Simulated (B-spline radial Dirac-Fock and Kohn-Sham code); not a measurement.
# X-ray form factors of berkelium in several charge states

Method: Dirac-Fock orbitals of the configuration average with a finite nucleus. Computed with a radial B-spline solver.

Configurations: Bk⁷⁶⁺ [Ar] 3d3; Bk⁷⁷⁺ [Ar] 3d2; Bk⁷⁸⁺ [Ar] 3d1. The first column is f₀ of Bk⁷⁶⁺, the others are differences from it.

```
s (Å⁻¹)   Bk⁷⁶⁺  Δ Bk⁷⁷⁺  Δ Bk⁷⁸⁺
      0  21.000   -1.000   -2.000
   0.05  20.996   -1.000   -1.999
    0.1  20.983   -0.999   -1.997
   0.15  20.961   -0.997   -1.994
    0.2  20.931   -0.995   -1.989
   0.25  20.892   -0.992   -1.983
    0.3  20.844   -0.988   -1.976
   0.35  20.788   -0.984   -1.967
    0.4  20.724   -0.979   -1.958
   0.45  20.652   -0.973   -1.946
    0.5  20.572   -0.967   -1.934
    0.6  20.387   -0.952   -1.906
    0.7  20.173   -0.936   -1.873
    0.8  19.929   -0.917   -1.835
    0.9  19.659   -0.896   -1.794
      1  19.363   -0.873   -1.749
    1.1  19.044   -0.849   -1.700
    1.2  18.703   -0.823   -1.649
    1.4  17.968   -0.767   -1.538
    1.6  17.175   -0.707   -1.419
```
